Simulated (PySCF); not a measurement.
**Broadened absorption spectrum of C6H13Cl**

C₆H₁₃Cl.
SMILES: `CC(C)[C@H](C)CCl`

The calculation used PySCF, TDDFT PBE0/def2-SVPD, vertical, gas phase, core orbitals frozen in the response. The structure is a single GFN2-xTB conformer in the gas phase; no vibrational or solvent corrections. Torsions of this conformer, `[CH3:1][CH:2]([CH3:3])[C@H:4]([CH3:5])[CH2:6][Cl:7]`: C1–C2–C4–C5 -163°, C2–C4–C6–Cl7 -169°.

Computed states:

```tsv
state	E (eV)	f
S1	7.28	0.0017
S2	7.32	0.0027
S3	7.98	0.020
S4	8.01	0.015
S5	8.38	0.025
S6	8.44	0.0002
```

Broadening: Gaussians 0.4 eV wide at half height, area fixed by f = 4.319×10⁻⁹ ∫ε dν̃. The width is an assumption, not a result. The curve ends short of the highest state used, and states not computed would add to its high-energy end.

Task: Give the broadened spectrum and its maxima.

Result: 
(λ (nm), ε (L mol⁻¹ cm⁻¹)): (158.2, 1540), (158.8, 1293), (159.4, 1057), (160.1, 811), (160.7, 632), (161.3, 486), (162.0, 356), (162.6, 277), (163.2, 225), (163.9, 193), (164.5, 183), (165.2, 188), (165.8, 202), (166.4, 220), (167.1, 244), (167.7, 263), (168.3, 279), (169.0, 291), (169.6, 294), (170.2, 291), (170.9, 280), (171.5, 265), (172.2, 242), (172.8, 218), (173.4, 193), (174.1, 163), (174.7, 138), (175.3, 115), (176.0, 90), (176.6, 72), (177.2, 57), (177.9, 42), (178.5, 32), (179.1, 23), (179.8, 16), (180.4, 12), (181.1, 8), (181.7, 5), (182.3, 4), (183.0, 2), (183.6, 2), (184.2, 1), (184.9, 1), (185.5, 0)

Maxima: 170 nm (7.31 eV), ε about 290, made up of S1 (39%) and S2 (61%) (ε in L mol⁻¹ cm⁻¹; maxima over ε = 5, shares over 10%). At its high-energy end, 7.84 eV, the curve is still rising (ε about 1600, from S3 and S4).

Task: What would ε be at 7.31 eV, the highest of these maxima, with half the width (0.2 eV)?

Result: About 576 L mol⁻¹ cm⁻¹ against 294, a factor of about 1.96; a lone state at its own centre would give exactly 2.

Task: Coming from long wavelengths, where does ε first pass 100 L mol⁻¹ cm⁻¹?

Result: At about 176 nm (7.06 eV), 0.23 eV below S1.

On Arm Neoverse V1, one thread, shared host, this took 61 s (grids of density and orbitals included) and 0.98 GiB of memory at its peak.

Without π bonds the low states may be Rydberg-like; a valence basis with one diffuse set may place them up to an eV too high.
